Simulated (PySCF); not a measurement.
**Removing the step error of a finite difference**

System: CH$_{7}$FN$_{2}$OSi (SMILES CO[Si](N)(N)F), singlet, geometry from GFN2-xTB. Level: B3LYP/6-31G, polarisability run with PySCF. Sums are taken with unrounded values, so a last digit can differ.

Second differences of the energy in a field along z gave a polarisability along z of 37.771 bohr³ at step 0.005 and 37.834 bohr³ at step 0.02 (atomic units).

Task: Extrapolate to zero step.

Result: The leading error of a symmetric difference goes as h², so A(h) = A0 + c h². Then c = (37.834 - (37.771))/(0.02² - 0.005²) = 167 (atomic units) and A0 = 37.771 - c × 0.005² = 37.767 bohr³. The analytic value from the same program and level is 37.767 bohr³: the smaller step missed it by 0.004, the extrapolation by 0.000.
